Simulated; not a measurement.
Trend from Hf3+ to Rn3+: ionisation energy by Delta-SCF between NIST ground configurations, and size. Calculated with a radial shooting solver on a logarithmic mesh with Libxc functionals: scalar-relativistic Kohn-Sham, PBE, spin-polarised, spherical densities, finite nucleus; open shells are filled with parallel spins first (spin-orbit coupling, left out, can overturn this in heavy ions); Fermi nuclear charge, rms radius of each element as measured or else 0.836 A^(1/3) + 0.57 fm.

species,configuration,configuration of the ion,IE (eV),NIST (eV),kind,outermost,<r> outermost (bohr)
Hf3+,[Xe] 4f14 5d1,[Xe] 4f14,33.069,33.37,semi-emp.,5d,1.94
Ta3+,[Xe] 4f14 5d2,[Xe] 4f14 5d1,35.638,35,theory,5d,1.84
W3+,[Xe] 4f14 5d3,[Xe] 4f14 5d2,38.130,38.2,semi-emp.,5d,1.75
Re3+,[Xe] 4f14 5d4,[Xe] 4f14 5d3,40.554,39,theory,5d,1.67
Os3+,[Xe] 4f14 5d5,[Xe] 4f14 5d4,42.921,41,theory,5d,1.60
Ir3+,[Xe] 4f14 5d6,[Xe] 4f14 5d5,41.394,40,theory,5d,1.55
Pt3+,[Xe] 4f14 5d7,[Xe] 4f14 5d6,44.075,43,theory,5d,1.49
Au3+,[Xe] 4f14 5d8,[Xe] 4f14 5d7,46.657,45,theory,5d,1.44
Hg3+,[Xe] 4f14 5d9,[Xe] 4f14 5d8,49.159,48.6,exp.,5d,1.39
Tl3+,[Xe] 4f14 5d10,[Xe] 4f14 5d9,51.598,51.14,exp.,5d,1.34
Pb3+,[Xe] 4f14 5d10 6s1,[Xe] 4f14 5d10,42.932,42.333,exp.,6s,2.09
Bi3+,[Hg],[Xe] 4f14 5d10 6s1,45.121,45.4,exp.,6s,2.01
Po3+,[Hg] 6p1,[Hg],34.838,36,theory,6p,2.36
At3+,[Hg] 6p2,[Hg] 6p1,37.767,39.650,semi-emp.,6p,2.25
Rn3+,[Hg] 6p3,[Hg] 6p2,40.560,37,theory,6p,2.15

Reference values: NIST Atomic Spectra Database (exp. = measured, semi-emp. = semi-empirical, theory = theoretical value adopted there). Open shells are spherical and high-spin; term and fine-structure splittings are not resolved. Spin-orbit splitting is averaged out at the scalar-relativistic level.

Cost: 30 timed runs behind this took 0.28 to 0.32 s of wall time each (median 0.3 s), on one thread (processor not recorded).
